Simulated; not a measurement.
K16+, configuration [He] 2s1.

Method: scalar-relativistic Kohn-Sham, PBE, spin-unpolarised, spherical densities, point nucleus; without spin polarisation the odd electron is poorly described; computed with a radial shooting solver on a logarithmic mesh with Libxc functionals.

Energy parts (hartree):
| part | energy |
|---|---|
| total | -388.64843 |
| kinetic | 392.18236 |
| electron-nucleus | -799.94090 |
| Hartree | 32.24912 |
| exchange-correlation | -13.13901 |

Orbitals (lengths in bohr, moments of r in powers of bohr; r(max) is where P^2 peaks):
orbital  occ.  eigenvalue (hartree)      <r>   r(max)      <r^4>  <1/r>
1s          2             -161.5981  0.08032  0.05285  0.0001905  18.83
2s          1             -36.79503   0.3363   0.2904    0.02887  4.440

The highest occupied level is 2s at -1001.2 eV. Summed over all electrons, <r^2> = 0.1495 bohr^2, which gives a Langevin (diamagnetic) susceptibility term of -0.118 x 10^-6 cm^3/mol. For comparison, the ionisation energy in NIST's Atomic Spectra Database is 1034.5 eV (theoretical). In exact Kohn-Sham theory the highest level is minus the ionisation energy, but local and semilocal functionals leave it too shallow, through self-interaction and a potential that decays too fast; potentials with the right tail come closer.

Run time: the calculation behind this needed 0.04 s on one thread (processor not recorded).
